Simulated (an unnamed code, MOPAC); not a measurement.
One group Y is varied and pulled off as a radical: adamantane-like cage (HSi)3(YSi)O6. All species are isolated molecules in the gas phase. Each species was relaxed from one start; no search for lower structures was made at this level. Strings in code marks are SMILES.

Quantity: electronic energy of isomers of C4H12O6Si4 relative to adamantane-like cage (HSi)3(tert-butylSi)O6, in kcal/mol. Semi-empirical values (MOPAC) are differences of heats of formation.

Level 1: frozen-core MP2/def2-SVP // B3LYP-D3(BJ)/def2-SVP (unnamed code)
Level 2: PM3 // B3LYP-D3(BJ)/def2-SVP (MOPAC)
Level 3: PM6 // B3LYP-D3(BJ)/def2-SVP (MOPAC)
Level 4: PM7 // B3LYP-D3(BJ)/def2-SVP (MOPAC)

| species | level 2 | level 3 | level 4 |
|---|---|---|---|
| adamantane-like cage (HSi)3(n-butylSi)O6 | 1.33 | -0.79 | -1.62 |

Task: What does level 1 give for each?

Result: 
- adamantane-like cage (HSi)3(n-butylSi)O6: 2.20
